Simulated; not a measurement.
Au3+, configuration [Kr] 4d10 4f14 5s2 5p5.75 5d8 6s0.25 (fractional occupations, a model configuration).

Calculated with a radial shooting solver on a logarithmic mesh with Libxc functionals: scalar-relativistic Kohn-Sham, r2SCAN, spin-polarised, spherical densities, finite nucleus; open shells are filled with parallel spins first (spin-orbit coupling, left out, can overturn this in heavy ions); meta-GGA in the generalised Kohn-Sham scheme; Fermi nuclear charge, rms radius 5.4371 fm.

Energy parts (hartree):
total: -19006.8648
kinetic: 21256.1919
electron-nucleus: -47180.8565
Hartree: 7279.4069
exchange-correlation: -361.6072

Orbitals (lengths in bohr, moments of r in powers of bohr; r(90%) holds 90 % of the orbital's charge):
| orbital | occ. | eigenvalue (hartree) | r(90%) | <r> |
|---|---|---|---|---|
| 1s up | 1 | -2972.371 | 0.0308 | 0.01687 |
| 1s down | 1 | -2972.369 | 0.0308 | 0.01687 |
| 2s up | 1 | -526.6713 | 0.111 | 0.07112 |
| 2s down | 1 | -526.6615 | 0.111 | 0.07112 |
| 2p up | 3 | -455.4872 | 0.105 | 0.06425 |
| 2p down | 3 | -455.4785 | 0.105 | 0.06425 |
| 3s up | 1 | -125.7957 | 0.269 | 0.1837 |
| 3s down | 1 | -125.7936 | 0.269 | 0.1837 |
| 3p up | 3 | -105.0563 | 0.277 | 0.1850 |
| 3p down | 3 | -105.0531 | 0.277 | 0.1850 |
| 3d up | 5 | -82.83850 | 0.260 | 0.1677 |
| 3d down | 5 | -82.83165 | 0.260 | 0.1677 |
| 4s up | 1 | -28.65392 | 0.583 | 0.4070 |
| 4s down | 1 | -28.64394 | 0.583 | 0.4070 |
| 4p up | 3 | -21.82297 | 0.628 | 0.4332 |
| 4p down | 3 | -21.81407 | 0.628 | 0.4332 |
| 4d up | 5 | -13.57434 | 0.683 | 0.4582 |
| 4d down | 5 | -13.56370 | 0.683 | 0.4581 |
| 5s up | 1 | -5.48482 | 1.32 | 0.9275 |
| 5s down | 1 | -5.41959 | 1.32 | 0.9246 |
| 4f up | 7 | -4.43478 | 0.800 | 0.4985 |
| 4f down | 7 | -4.41979 | 0.797 | 0.4973 |
| 5p up | 3 | -3.66508 | 1.54 | 1.063 |
| 5p down | 2.75 | -3.58913 | 1.53 | 1.059 |
| 5d up | 5 | -1.57748 | 2.13 | 1.413 |
| 5d down | 3 | -1.49567 | 2.14 | 1.418 |
| 6s up | 0.25 | -1.24707 | 3.20 | 2.236 |
| 6s down | 0 | -1.18651 | 3.27 | 2.281 |

The highest occupied level is 6s up at -33.935 eV. The electron density at the nucleus is 2.301e+06 e/bohr^3 (large components only).

Cost: the calculation behind this needed 0.41 s of wall time on one thread (processor not recorded).
